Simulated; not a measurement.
Reactions of CH7ClSiSn (`[SiH3][SnH2][CH2]Cl`).

Isolated molecules relaxed with PBE0-D4/def2-TZVP; ΔE leaves out vibrations. CCSD(T)/CBS adds triple-zeta CCSD(T) − MP2 to the extrapolated MP2 energy (def2 sets, frozen cores). This one scheme is used for every species. Functionals use def2-TZVPP. B3LYP here is the variant with VWN-RPA as its local correlation; programs differ in this. Elements past krypton have def2 core potentials. For As, Br, I, Sn, Te outer-core shells are correlated without core-valence functions, which leaves a few kJ/mol of doubt a bond. Scalar relativity is left out up to krypton. One conformer a species, not always the lowest.

| reaction | MP2/CBS(def2) (kcal/mol) | B3LYP-D4 (kcal/mol) | r2SCAN-D4 (kcal/mol) | CCSD(T)/CBS(def2) (kcal/mol) |
| --- | --- | --- | --- | --- |
| `[SiH3][SnH2][CH2]Cl` + HBr → `ClCBr` + `[SiH3][SnH3]` | 12.0 | 9.3 | 9.1 | 11.3 |
| `[SiH3][SnH2][CH2]Cl` + `[AlH2][SH]` → `[AlH2][S][SiH3]` + `Cl[CH2][SnH3]` | -7.4 | -6.3 | -7.0 | -6.4 |
| `[SiH3][SnH2][CH2]Cl` + `COB(C)O` → `COB(C)O[SiH3]` + `Cl[CH2][SnH3]` | -13.0 | -13.8 | -12.7 | -12.9 |
| `[SiH3][SnH2][CH2]Cl` + `C1NCS1` → `[SiH3]N1CSC1` + `Cl[CH2][SnH3]` | -3.2 | -4.0 | -2.5 | -2.5 |
| `[SiH3][SnH2][CH2]Cl` + `O[AsH2]` → `O[AsH][SiH3]` + `Cl[CH2][SnH3]` | 2.9 | 1.8 | 1.6 | 2.7 |
| `[SiH3][SnH2][CH2]Cl` + `C[SiH2]N` → `N[SiH2][SiH3]` + `[CH3][SnH2][CH2]Cl` | 12.4 | 11.9 | 12.0 | 11.5 |
| `[SiH3][SnH2][CH2]Cl` + `OB(O)[TeH]` → `OB(O)[Te][SiH3]` + `Cl[CH2][SnH3]` | -9.5 | -8.0 | -8.2 | -8.1 |
| `[SiH3][SnH2][CH2]Cl` + `C[SiH2][AlH][OH]` → `C[SiH2][AlH][O][SiH3]` + `Cl[CH2][SnH3]` | -17.6 | -18.7 | -17.6 | -17.6 |
| `[SiH3][SnH2][CH2]Cl` + HI → `ClCI` + `[SiH3][SnH3]` | 8.3 | 7.4 | 7.3 | 8.4 |

Largest T1 diagnostic: 0.013, for `[SiH3][SnH3]`.

Wall times of runs on species here (2 to 15 atoms): PBE0-D4/def2-TZVPP single point (22 runs), 0.35 to 17 s each on 2 to 4 threads, plus one NVIDIA H100 GPU for one of the runs; PBE0-D4/def2-TZVP vibrational analysis (16 runs), 3.5 s to 2.5 min each on 2 to 4 threads. They ran on various AMD EPYC, Arm Neoverse and Intel Xeon processors (where recorded). Some hosts and some GPUs were shared with other jobs. The program was a development build.
